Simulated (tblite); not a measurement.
C$_{6}$H$_{13}$N$_{2}$, doublet, geometry from GFN2-xTB; GFN1-xTB (tblite).

tblite was given this input:
```
$ tblite run mol.xyz --method gfn1 --charge 0 --spin 1 --efield 0,0,0.1 --json tblite.json --no-restart

# file mol.xyz
21

C      2.74228400    -0.34274809     0.39469319
C      1.42094288     0.23889713    -0.09145925
N      1.38617330     1.37608805    -0.59202914
N      0.36891448    -0.63959916     0.04165375
C     -1.01527773    -0.18061702     0.00783513
C     -1.18264190     0.73816007    -1.19637824
C     -1.35058931     0.57847436     1.29951791
C     -1.90455810    -1.41992406    -0.12405630
H      2.69489381    -0.49942027     1.47126729
H      3.55140223     0.34454793     0.16733843
H      2.91918510    -1.29278391    -0.10538519
H      0.53398216    -1.42442836     0.65574547
H     -2.11792224     1.28705894    -1.15101109
H     -0.33568887     1.44948106    -1.17643746
H     -1.12621123     0.17753153    -2.12563161
H     -2.39013501     0.89463855     1.29794974
H     -0.71721908     1.45918993     1.37953714
H     -1.18269689    -0.05333864     2.17055945
H     -1.61676228    -1.99714300    -0.99938795
H     -2.94349323    -1.12052661    -0.22936580
H     -1.81590816    -2.05368365     0.75653466
```

Output, abridged:

```
xTB calculator
 | screened Coulomb repulsion
 | Coulomb electrostatics
 |  * isotropic Klopman-Ohno-Mataga-Nishimoto electrostatics
 |  * onsite third-order electrostatics
 | DFT-D3(BJ) dispersion correction
 | Interactions (1)
 | [1] electric field

halogen bonding energy    0.0000000000000E+00 Eh
repulsion energy          3.4639680938706E-01 Eh
dispersion energy        -9.3659988034700E-03 Eh
interaction energy        0.0000000000000E+00 Eh
number of electrons       4.7000000000000E+01 e
integral cutoff           1.9731147476801E+01 bohr

------------------------------------------------------------
  cycle        total energy    energy error   density error
------------------------------------------------------------
      1     -25.82951190231  -2.6166543E+01   3.8294469E-01
      2     -26.00297059323  -1.7345869E-01   2.3004075E-01
      3     -26.00263739823   3.3319500E-04   1.0457409E-01
      4     -26.02913558866  -2.6498190E-02   1.2214133E-02
      5     -26.02980519058  -6.6960192E-04   1.5982906E-03
      6     -26.02981301324  -7.8226570E-06   3.3236658E-04
      7     -26.02981352389  -5.1064922E-07   1.2381196E-04
      8     -26.02981353572  -1.1829840E-08   4.5536610E-05
      9     -26.02981354224  -6.5250703E-09   1.0980791E-05
------------------------------------------------------------

electronic energy        -2.6366844352825E+01 Eh
total energy             -2.6029813542242E+01 Eh

Post processing:
 | Mayer-Wiberg bond orders

[Info] JSON dump of results written to 'tblite.json'
```
